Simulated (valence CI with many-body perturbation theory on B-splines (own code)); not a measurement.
## Ts⁶⁸⁺: E2, M1 decay

Method: configuration interaction combined with many-body perturbation theory (CI+MBPT): three valence electrons over a frozen Dirac-Fock core [Kr] 4d10, a basis of 8 s, 8 p, 9 d, 9 f, 6 g, 3 h, 2 i functions for each j, with the one-electron correlation potential Σ1 (screened to all orders), the two-electron term Σ2, the three-electron term Σ3, Breit, model QED; selected single and double excitations, second order for the rest, scaled by the run's own slope (own B-spline code, finite nucleus).

No measured spectrum was set against this ion. As an estimate, large intervals hold to a few tenths of a per cent, small ones and those within an open d or f shell to about a per cent. Core correlation moves these levels by up to 14000 cm⁻¹, and in measured spectra 5 to 20 % of such shifts remained as error; rates that hang on mixing are uncertain with them. Only levels of the ground parity were solved; by the run's estimate the other parity begins above the list, which can be wrong where configurations are misplaced. The start configuration was taken from a lighter ion of the sequence.

Lines 1 to 50 of 120 in falling wavelength, among levels below 1680600 cm⁻¹, chosen from the decays that carry over 1 % of a level's rate. Wavelengths and rates use the calculated energies. Electric multipoles are in the length gauge, E1 and E2 with the static RPA response of the core. S is in atomic units (e²a₀⁴ for E2 and M2, e²a₀⁶ for E3), for M1 in squared Bohr magnetons. Weak lines are less certain than strong ones. Lines between different terms over intervals too small for the method are left out, as are lines whose strength nearly cancels. The highest levels of a list are the least certain.

Levels are named by their leading jj configuration (3d3/2^4 stands for four electrons in 3d with j = 3/2), which in mixed levels can hold well under half, so a name can repeat and another be missing. Letters in brackets count levels of one name in rising energy.

| λ vac (Å) | Upper | Lower | Type | A (s⁻¹) | S (a.u.) |
| --- | --- | --- | --- | --- | --- |
| 2612 | (4f5/2^2 4f7/2) J=15/2 | (4f5/2^2 4f7/2) J=13/2 | M1 | 3.32e+02 | 3.51e+00 |
| 2490 | (4f5/2^2 4f7/2) J=9/2 [b] | (4f5/2^2 4f7/2) J=11/2 [b] | M1 | 3.72e+02 | 2.13e+00 |
| 1693 | (4f5/2^3) J=5/2 | (4f5/2^3) J=3/2 | M1 | 3.13e+01 | 3.38e-02 |
| 1566 | (4f5/2^2 4f7/2) J=9/2 [b] | (4f5/2^2 4f7/2) J=7/2 [b] | M1 | 2.10e+03 | 2.99e+00 |
| 1358 | (4f5/2^2 4f7/2) J=11/2 [b] | (4f5/2^2 4f7/2) J=13/2 | M1 | 6.29e+02 | 7.00e-01 |
| 1289 | (4f5/2^2 4f7/2) J=13/2 | (4f5/2^2 4f7/2) J=11/2 [a] | M1 | 4.57e+03 | 5.09e+00 |
| 924.1 | (4f5/2^2 4f7/2) J=11/2 [b] | (4f5/2^2 4f7/2) J=9/2 [a] | M1 | 1.33e+03 | 4.65e-01 |
| 705.8 | (4f5/2^2 4f7/2) J=7/2 [c] | (4f5/2^2 4f7/2) J=9/2 [b] | M1 | 4.66e+03 | 4.86e-01 |
| 675.1 | (4f5/2^3) J=5/2 | (4f5/2^3) J=9/2 | E2 | 4.59e+00 | 3.45e-03 |
| 674.0 | (4f5/2^2 4f7/2) J=9/2 [b] | (4f5/2^2 4f7/2) J=9/2 [a] | M1 | 2.48e+03 | 2.82e-01 |
| 661.2 | (4f5/2^2 4f7/2) J=11/2 [b] | (4f5/2^2 4f7/2) J=11/2 [a] | M1 | 1.63e+03 | 2.09e-01 |
| 541.5 | (4f5/2^2 4f7/2) J=7/2 [c] | (4f5/2^2 4f7/2) J=5/2 [b] | M1 | 2.11e+04 | 9.96e-01 |
| 522.5 | (4f5/2^2 4f7/2) J=9/2 [b] | (4f5/2^2 4f7/2) J=11/2 [a] | M1 | 6.78e+02 | 3.58e-02 |
| 486.6 | (4f5/2^2 4f7/2) J=7/2 [c] | (4f5/2^2 4f7/2) J=7/2 [b] | M1 | 3.63e+03 | 1.24e-01 |
| 474.5 | (4f5/2 4f7/2^2) J=5/2 [c] | (4f5/2 4f7/2^2) J=3/2 [b] | M1 | 3.17e+04 | 7.54e-01 |
| 395.1 | (4f5/2^2 4f7/2) J=7/2 [c] | (4f5/2^2 4f7/2) J=5/2 [a] | M1 | 9.44e+03 | 1.73e-01 |
| 330.1 | (4f5/2 4f7/2^2) J=5/2 [b] | (4f5/2^2 4f7/2) J=7/2 [c] | M1 | 4.24e+04 | 3.39e-01 |
| 315.7 | (4f5/2 4f7/2^2) J=7/2 [b] | (4f5/2^2 4f7/2) J=7/2 [c] | M1 | 2.85e+05 | 2.66e+00 |
| 284.7 | (4f7/2^3) J=15/2 | (4f5/2 4f7/2^2) J=17/2 | M1 | 4.78e+04 | 6.55e-01 |
| 282.5 | (4f5/2 4f7/2^2) J=9/2 [c] | (4f5/2^2 4f7/2) J=7/2 [c] | M1 | 7.44e+04 | 6.22e-01 |
| 271.1 | (4f5/2^2 4f7/2) J=5/2 [a] | (4f5/2^3) J=5/2 | M1 | 1.32e+05 | 5.84e-01 |
| 268.8 | (4f5/2^2 4f7/2) J=7/2 [a] | (4f5/2^3) J=5/2 | M1 | 5.12e+04 | 2.95e-01 |
| 268.4 | (4f5/2^2 4f7/2) J=3/2 [a] | (4f5/2^3) J=5/2 | M1 | 8.65e+04 | 2.48e-01 |
| 264.4 | (4f5/2 4f7/2^2) J=11/2 [a] | (4f5/2^2 4f7/2) J=11/2 [b] | M1 | 1.03e+05 | 8.49e-01 |
| 262.1 | (4f5/2 4f7/2^2) J=9/2 [b] | (4f5/2^2 4f7/2) J=9/2 [b] | M1 | 4.21e+05 | 2.81e+00 |
| 256.5 | (4f5/2 4f7/2^2) J=7/2 [c] | (4f5/2^2 4f7/2) J=7/2 [c] | M1 | 3.50e+05 | 1.75e+00 |
| 255.9 | (4f5/2 4f7/2^2) J=13/2 [a] | (4f5/2^2 4f7/2) J=13/2 | M1 | 3.24e+05 | 2.82e+00 |
| 251.9 | (4f5/2 4f7/2^2) J=3/2 [a] | (4f5/2^2 4f7/2) J=3/2 [b] | M1 | 5.78e+04 | 1.37e-01 |
| 251.0 | (4f5/2 4f7/2^2) J=3/2 [a] | (4f5/2^2 4f7/2) J=5/2 [b] | M1 | 1.59e+05 | 3.72e-01 |
| 246.5 | (4f5/2 4f7/2^2) J=11/2 [b] | (4f5/2^2 4f7/2) J=9/2 [b] | M1 | 3.23e+05 | 2.15e+00 |
| 246.2 | (4f5/2 4f7/2^2) J=7/2 [a] | (4f5/2^2 4f7/2) J=7/2 [b] | M1 | 2.13e+05 | 9.42e-01 |
| 242.4 | (4f5/2 4f7/2^2) J=15/2 | (4f5/2^2 4f7/2) J=15/2 | M1 | 7.77e+05 | 6.56e+00 |
| 240.1 | (4f5/2^2 4f7/2) J=7/2 [b] | (4f5/2^3) J=5/2 | M1 | 1.58e+06 | 6.49e+00 |
| 235.9 | (4f5/2 4f7/2^2) J=5/2 [a] | (4f5/2^2 4f7/2) J=3/2 [b] | M1 | 1.65e+05 | 4.82e-01 |
| 233.7 | (4f5/2^2 4f7/2) J=5/2 [a] | (4f5/2^3) J=3/2 | M1 | 1.17e+06 | 3.32e+00 |
| 232.1 | (4f7/2^3) J=9/2 | (4f5/2 4f7/2^2) J=9/2 [b] | M1 | 1.66e+05 | 7.70e-01 |
| 231.8 | (4f7/2^3) J=15/2 | (4f5/2 4f7/2^2) J=15/2 | M1 | 9.37e+05 | 6.92e+00 |
| 231.7 | (4f5/2^2 4f7/2) J=3/2 [a] | (4f5/2^3) J=3/2 | M1 | 1.14e+06 | 2.11e+00 |
| 230.5 | (4f5/2 4f7/2^2) J=9/2 [a] | (4f5/2^2 4f7/2) J=7/2 [a] | M1 | 6.41e+05 | 2.91e+00 |
| 230.4 | (4f7/2^3) J=11/2 | (4f5/2 4f7/2^2) J=13/2 [b] | M1 | 1.26e+05 | 6.86e-01 |
| 229.2 | (4f7/2^3) J=11/2 | (4f5/2 4f7/2^2) J=11/2 [b] | M1 | 7.12e+05 | 3.81e+00 |
| 228.8 | (4f5/2^2 4f7/2) J=11/2 [a] | (4f5/2^3) J=9/2 | M1 | 2.28e+06 | 1.21e+01 |
| 228.7 | (4f5/2^2 4f7/2) J=5/2 [b] | (4f5/2^3) J=5/2 | M1 | 9.14e+05 | 2.43e+00 |
| 228.0 | (4f5/2^2 4f7/2) J=3/2 [b] | (4f5/2^3) J=5/2 | M1 | 5.15e+05 | 9.05e-01 |
| 224.5 | (4f5/2 4f7/2^2) J=9/2 [b] | (4f5/2^2 4f7/2) J=7/2 [b] | M1 | 1.83e+06 | 7.70e+00 |
| 224.3 | (4f5/2 4f7/2^2) J=11/2 [b] | (4f5/2^2 4f7/2) J=11/2 [b] | M1 | 9.11e+05 | 4.57e+00 |
| 224.1 | (4f5/2 4f7/2^2) J=1/2 | (4f5/2^2 4f7/2) J=3/2 [b] | M1 | 1.40e+06 | 1.17e+00 |
| 224.1 | (4f5/2 4f7/2^2) J=5/2 [a] | (4f5/2^2 4f7/2) J=7/2 [b] | M1 | 2.60e+05 | 6.50e-01 |
| 223.8 | (4f5/2 4f7/2^2) J=1/2 | (4f5/2^2 4f7/2) J=1/2 | M1 | 1.75e+05 | 1.45e-01 |
| 223.1 | (4f5/2 4f7/2^2) J=13/2 [b] | (4f5/2^2 4f7/2) J=11/2 [b] | M1 | 4.05e+05 | 2.34e+00 |

The calculation behind this needed 1.8 min of wall time on one thread of Intel Xeon at 2.3 GHz. The host was shared with other jobs, which can slow a run.
